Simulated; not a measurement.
Reaction (ligand exchange at the Si–C bond): `C#C[SiH](C)OC` + H–F → `C#C[SiH](F)OC` + CH₄

Program: an electronic-structure code. Geometries: PBE0-D4/def2-TZVP. ΔE: electronic, gas phase. CCSD(T)/CBS is the MP2 limit (def2-TZVPP, def2-QZVPP) plus CCSD(T) − MP2 in def2-TZVPP, frozen cores. This one scheme is used for every species. Functionals use def2-TZVPP. B3LYP here is the variant with VWN-RPA as its local correlation; programs differ in this. Each species was taken in one conformer, which may not be the lowest.

`C#C[SiH](C)OC`:

```xyz
14

C    -2.232    1.622   -0.362
C    -1.403    0.746   -0.312
Si   -0.136   -0.579   -0.236
C    -0.646   -1.906    0.949
O     1.284    0.046    0.294
C     1.944    1.113   -0.347
H    -2.966    2.394   -0.406
H     0.017   -1.095   -1.624
H     0.111   -2.692    0.992
H    -0.776   -1.494    1.952
H    -1.592   -2.354    0.636
H     2.869    1.317    0.195
H     1.329    2.019   -0.346
H     2.196    0.863   -1.384
```

H–F:

Z-matrix (Å, degrees):
```
F
H 1 0.920
```

`C#C[SiH](F)OC`:

```xyz
11

C    -1.124   -1.695   -1.648
C    -1.097   -0.890   -0.750
Si   -1.048    0.284    0.641
F    -1.596    1.672    0.083
O     0.460    0.440    1.203
C     1.627    0.643    0.432
H    -1.153   -2.404   -2.444
H    -1.898   -0.134    1.765
H     1.647   -0.018   -0.440
H     1.691    1.680    0.095
H     2.490    0.422    1.062
```

CH₄:

Cartesian coordinates in Å:
```
C 0.000 0.000 0.000
H 0.319 -1.018 -0.221
H 0.837 0.560 0.417
H -0.817 -0.023 0.721
H -0.338 0.481 -0.917
```

**Question.** Is it downhill or uphill in electronic energy at CCSD(T)/CBS, and by how much? (Best estimate.)

**Answer.** Computed: Downhill: ΔE = -150.6 kJ/mol.

**Question.** What do these levels give: BLYP-D4, B3LYP-D4, r2SCAN0-D4, CAM-B3LYP-D4, PBE-QIDH, PBE, PBE0, BHLYP, HF/def2-SVP, CCSD/def2-SVP, MP2/def2-TZVPP, SCS-MP2/def2-QZVPP? (Best estimate.)

**Answer.** The calculation gave: BLYP-D4 -155.7, B3LYP-D4 -156.8, r2SCAN0-D4 -154.5, CAM-B3LYP-D4 -161.1, PBE-QIDH -149.5, PBE -146.9, PBE0 -147.7, BHLYP -167.3, HF/def2-SVP -165.4, CCSD/def2-SVP -154.7, MP2/def2-TZVPP -150.5, SCS-MP2/def2-QZVPP -156.5 kJ/mol.

Largest T1 diagnostic among the species: 0.012.

In def2-TZVPP, CCSD(T) changes the Hartree–Fock value by +23.5 kJ/mol (the triples alone add +2.8 kJ/mol) and MP2 changes it by +24.6 kJ/mol. Leaving LDA and LC-ωPBE aside and taking each functional with its dispersion term where it has one, the values, not all of them listed here, spread over 22.9 kJ/mol, from BHLYP-D4 to revPBE-D4. LDA lies +4.4 kJ/mol from PBE without D4.

Wall-clock times of runs on species here (2 to 14 atoms): revPBE-D4/def2-TZVPP single point (4 runs), 0.15 to 2.3 s each on 2 to 4 threads, plus one NVIDIA H100 GPU for one of the runs; r2SCAN0-D4/def2-TZVPP single point (4 runs), 0.45 to 6 s each on 2 to 4 threads, plus one NVIDIA H100 GPU for one of the runs; CCSD(T)/def2-TZVPP single point (4 runs), 0.25 s to 4.5 min each on 2 to 4 threads, plus one NVIDIA H100 GPU for one of the runs; PBE0-D4/def2-TZVP vibrational analysis (4 runs), 1.2 s to 3.2 min each on 2 to 4 threads, plus one NVIDIA H100 GPU for one of the runs. The processor was Arm Neoverse V1 (where recorded). Some hosts and some GPUs were shared, and the program was a development build.
